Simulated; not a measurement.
Compare A (`N[SiH2]C(O)F`) with its isomer B (`CO[SiH](N)F`).

Gas-phase electronic energies from the program, PBE0-D4/def2-TZVP geometries. CBS: MP2 limit from def2 TZ/QZ plus the TZ coupled-cluster correction, frozen cores. DFT in def2-TZVPP. B3LYP here is the variant with VWN-RPA as its local correlation; programs differ in this. Each species was taken in one conformer, which may not be the lowest.

(1) Which isomer does CCSD(T)/CBS put lower? Give the gap. (Estimate.)

(2) Give E(B) − E(A) in kcal/mol with HF/def2-TZVPP, CCSD(T)/def2-TZVPP, PBE0-D4, ωB97M-V, MP2/def2-TZVPP, r2SCAN-D4, B3LYP-D4. (An estimate is asked.)

Largest T1 diagnostic: 0.012.

## Answers

(1) The calculation gave: B, by 80.1 kcal/mol.

(2) The program gave: HF/def2-TZVPP -86.0, CCSD(T)/def2-TZVPP -79.1, PBE0-D4 -74.5, ωB97M-V -77.4, MP2/def2-TZVPP -81.9, r2SCAN-D4 -77.2, B3LYP-D4 -77.6. None reverses the order clearly.

In def2-TZVPP, CCSD(T) changes the Hartree–Fock value by +6.9 kcal/mol (the triples alone add +1.5 kcal/mol) and MP2 changes it by +4.1 kcal/mol. From PBE to PBE0 (25 % exact exchange), in def2-TZVPP and without D4, E(B) − E(A) moves by −3.9 kcal/mol.

Wall-clock times of runs on species here (11 atoms): PBE0-D4/def2-TZVPP single point (2 runs), 1.5 to 2.8 s each; CCSD(T)/def2-TZVPP single point (2 runs), 45 s to 3 min each. They ran on 4 threads of Arm Neoverse V2 (where recorded). Some hosts were shared, so the times are rough. The program was a development build.
